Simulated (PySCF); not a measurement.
Po²⁺: ionisation energy

Po²⁺ [Xe] 4f14 5d10 6s2 6p2 [6p1/2^2, M_J = 0] → Po³⁺ [Xe] 4f14 5d10 6s2 6p1 [6p1/2^1, M_J = 1/2], as a difference of total energies. Calculation: PySCF 2.14, in x2c-TZVPall-2c (11s11p9d3f, 110 functions); the two-component X2C-1e Hamiltonian. Correlated levels: [Kr] 4d10 4f14 frozen; the 24 highest virtual spinors dropped. "Screened" scales the spin-orbit matrix elements by Boettger's factors to mimic the two-electron term; Breit and QED terms are absent.

```csv
method,ionisation energy (eV)
GHF (spin-free),25.529
GMP2 (spin-free),26.128
GHF (screened spin-orbit),26.403
GMP2 (screened spin-orbit),27.205
```

Problem. How much does correlation contribute at GMP2 (screened spin-orbit)?

Solution. 27.205 − (26.403) = 0.802 eV, measured against GHF (screened spin-orbit).

The spin-free rows relax to the high-spin LS determinant and lack the spin-orbit shift.

Errors of the correlated levels include the incompleteness of this basis and the frozen core.

The labels give the starting determinants; with spin-orbit coupling the two ends relaxed to ⟨J²⟩ = 0.00, ⟨L²⟩ = 1.52, ⟨S²⟩ = 1.52 and ⟨J²⟩ = 0.76, ⟨L²⟩ = 2.22, ⟨S²⟩ = 0.96.

For comparison: 27.3 ± 0.7 eV (semi-empirical (NIST evaluation); NIST Atomic Spectra Database, ionization energies).
